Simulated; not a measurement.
Reactions of `FC1([SiH3])N=CO1`.

Isolated molecules relaxed with PBE0-D4/def2-TZVP; ΔE leaves out vibrations. CCSD(T)/CBS adds triple-zeta CCSD(T) − MP2 to the extrapolated MP2 energy (def2 sets, frozen cores). This one scheme is used for every species, atoms too. Functionals use def2-TZVPP. Open shells (•) are unrestricted, without spin–orbit coupling. Spin–orbit coupling would lower the free atoms: a little for C, F, O, Si. Each species was taken in one conformer, which may not be the lowest.

```
                                             reaction  CCSD(T)/CBS(def2) (kJ/mol)
                `FC1([SiH3])N=CO1` → `N#COC(F)[SiH3]`                         -12
               `FC1([SiH3])N=CO1` → `OC(F)=C=N[SiH3]`                           ?
`FC1([SiH3])N=CO1` → 2 C• + F• + 4 H• + N• + O• + Si•                        3783
                `FC1([SiH3])N=CO1` → `C[SiH](F)N=C=O`                        -542
```

(1) Fill in the missing values. (Best estimate.)

Largest T1 diagnostic: 0.015, for `FC1([SiH3])N=CO1`.

Results:

(1) Computed: `FC1([SiH3])N=CO1` → `OC(F)=C=N[SiH3]`: -5.6 kJ/mol.

Wall-clock times of runs on species here (10 atoms): PBE0-D4/def2-TZVPP single point (4 runs), 1.3 to 3.4 s each; CCSD(T)/def2-TZVPP single point (4 runs), 60 s to 4 min each. They ran on 4 threads of various AMD EPYC and Arm Neoverse processors. The hosts were shared with other jobs. The program was a development build.
